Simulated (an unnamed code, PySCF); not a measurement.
Reaction (SMILES): CC1=[C]C1 → CC1=[C-]C1 (an electron is taken up)
Geometries: B3LYP-D3(BJ)/def2-TZVP minima from the unnamed code (def2-SVP for the largest species), a single conformer each. At least one UHF reference is markedly spin-contaminated, which strains HF and MP2.

Quantity: adiabatic electron affinity (electronic energy difference), positive where the reaction releases energy, in eV. Conventions: valence correlation only, UHF/UKS for unpaired electrons, spin-orbit terms neglected. No relativistic terms. Rows without aug- sets lack part of the diffuse shells that anions need, so they hang on the basis. Basis-set limits of correlation are two-point, X^-3; Hartree-Fock from the larger set. The bracket is a focal-point correction in the basis named.

```json
[
 {"level": "HF/aug-cc-pVDZ", "program": "unnamed code", "adiabatic electron affinity (eV)": "0.33"},
 {"level": "HF-D3(BJ)/def2-TZVPD", "program": "PySCF + dftd3", "adiabatic electron affinity (eV)": "0.26"},
 {"level": "PBE/def2-TZVPD", "program": "unnamed code", "adiabatic electron affinity (eV)": "1.36"},
 {"level": "PBE-D4/def2-TZVPD", "program": "unnamed code + dftd4", "adiabatic electron affinity (eV)": "___"},
 {"level": "r2SCAN-D3(BJ)/def2-TZVPD", "program": "unnamed code + dftd3", "adiabatic electron affinity (eV)": "1.26"},
 {"level": "r2SCAN-D4/def2-TZVPD", "program": "unnamed code + dftd4", "adiabatic electron affinity (eV)": "1.26"},
 {"level": "BHLYP-D4/def2-TZVPD", "program": "unnamed code + dftd4", "adiabatic electron affinity (eV)": "1.25"},
 {"level": "TPSSh-D3(BJ)/def2-TZVPD", "program": "PySCF + dftd3", "adiabatic electron affinity (eV)": "1.25"},
 {"level": "TPSSh-D4/def2-TZVPD", "program": "PySCF + dftd4", "adiabatic electron affinity (eV)": "1.30"},
 {"level": "wB97X-V/def2-TZVPD", "program": "unnamed code", "adiabatic electron affinity (eV)": "___"},
 {"level": "RPA@PBE/cc-pVQZ", "program": "unnamed code", "adiabatic electron affinity (eV)": "___"},
 {"level": "MP2/cc-pVTZ", "program": "unnamed code", "adiabatic electron affinity (eV)": "1.41"},
 {"level": "CCSD/cc-pVDZ", "program": "unnamed code", "adiabatic electron affinity (eV)": "___"},
 {"level": "CCSD(T)/cc-pwCVTZ", "program": "unnamed code", "adiabatic electron affinity (eV)": "1.20"},
 {"level": "RI-MP2/CBS(aug-cc-pVTZ,aug-cc-pVQZ)+[CCSD(T)-MP2]/aug-cc-pVTZ", "program": "unnamed code", "adiabatic electron affinity (eV)": "___"}
]
```

Complete the blanks.


- PBE-D4/def2-TZVPD, adiabatic electron affinity (eV): 1.39
- wB97X-V/def2-TZVPD, adiabatic electron affinity (eV): 1.40
- RPA@PBE/cc-pVQZ, adiabatic electron affinity (eV): 1.62
- CCSD/cc-pVDZ, adiabatic electron affinity (eV): 0.79
- RI-MP2/CBS(aug-cc-pVTZ,aug-cc-pVQZ)+[CCSD(T)-MP2]/aug-cc-pVTZ, adiabatic electron affinity (eV): 1.51

The unnamed code is a first-principles code.
